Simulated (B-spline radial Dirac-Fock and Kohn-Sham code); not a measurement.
Fr²⁶⁺: eigenvalues, ΔSCF and the reference

System: the Fr²⁶⁺ ion, 1s2 2s2 2p6 3s2 3p6 3d10 4s2 4p6 4d10 4f14 5s1.

The density-functional columns are spherical, spin-unpolarised Dirac-Kohn-Sham results without Breit or QED terms: −ε is minus the orbital energy of the initial state and ΔSCF the difference of two total energies. The reference in the last column comes from Dirac-Fock energy differences between relaxed states, corrected for Breit and QED terms. All numbers are from a radial finite-basis atomic code, in eV; a selection of levels is shown. For the 1s level of heavy atoms much of the gap between ΔSCF and the reference is the Breit and QED part, -605.2 eV here; for other levels the error of the functional can be larger.

```csv
level,LDA −ε,LDA ΔSCF,Dirac-Fock
K,101738.4,102457.1,101858.4
L1,19166.1,19313.9,19358.6
L2,18494.0,18682.7,18622.0
L3,15585.6,15739.6,15744.1
M1,5234.0,5287.2,5351.3
M2,4925.5,4982.2,5020.7
M3,4263.8,4314.8,4359.6
M4,3759.3,3818.5,3832.1
M5,3621.0,3678.2,3696.1
N2,1622.9,1652.2,1681.2
N3,1452.0,1479.4,1509.5
N4,1227.8,1255.3,1272.1
N5,1195.4,1222.4,1239.7
N6,901.6,929.2,928.0
N7,893.3,920.7,920.2
O1,816.6,833.0,823.6
```

For the outermost level NIST gives 850 ± 40 eV (theoretical); the differences from it are LDA −ε -33.42, LDA ΔSCF -16.96, Dirac-Fock -26.35 eV.

Values without a named source are computed, but for edge energies of neutral atoms, which are taken from tables.
